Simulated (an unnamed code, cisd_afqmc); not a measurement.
System: AgF, charge 0, singlet. AgF (SMILES [F][Ag]).
B3LYP-D3(BJ)/def2-TZVP minimum from the unnamed code:
```
Ag
F 1 1.9969
```
Charge 0, spin multiplicity 1.

Total energies in def2-SVP, 18 correlated electrons, 5 frozen orbitals. Radicals and triplets start from unrestricted determinants; spin-orbit coupling is neglected. Cores are frozen in correlated methods (noble-gas shells, and filled d and f shells in the p block). Past Kr the def2 sets carry scalar-relativistic core potentials. AFQMC/CISD: phaseless, guided by CISD from CCSD amplitudes; bars are statistical, one sigma. Outlying blocks are dropped, and bars are widened where a walk drifts. Over all cases where full CI ran beside it in this data, AFQMC minus full CI had a median of +0.1 mEh and passed +0.4 mEh in a tenth of the cases. The T1 diagnostic of AgF ([F][Ag], singlet) reaches 0.027 in the sets run.

The bar of a AFQMC/CISD walk is widened from 0.39 to 0.6 mEh, since its error had not levelled off in the blocking analysis, or few joins of blocks were possible.

```json
[
 {"method": "HF", "program": "unnamed code", "energy (Eh)": "-245.42552", "minus CCSDTQ (mEh)": "431.93"},
 {"method": "MP2", "program": "unnamed code", "energy (Eh)": "-245.85416", "minus CCSDTQ (mEh)": "3.29"},
 {"method": "CCSD", "program": "unnamed code", "energy (Eh)": "-245.84785", "minus CCSDTQ (mEh)": "9.60"},
 {"method": "CCSD(T)", "program": "unnamed code", "energy (Eh)": "-245.85671", "minus CCSDTQ (mEh)": "0.74"},
 {"method": "CCSDT(Q)", "program": "unnamed code", "energy (Eh)": "-245.85760", "minus CCSDTQ (mEh)": "-0.15"},
 {"method": "CCSDTQ", "program": "unnamed code", "energy (Eh)": "-245.85745", "minus CCSDTQ (mEh)": "0.00"},
 {"method": "AFQMC/CISD", "program": "cisd_afqmc", "energy (Eh)": "-245.8577 ± 0.0006", "minus CCSDTQ (mEh)": "-0.2 ± 0.6"}
]
```

Rough core times of the unnamed code's runs on a shared machine: CCSD(T) under 20 s, CCSDT(Q) 40 s, CCSDTQ 50 min.
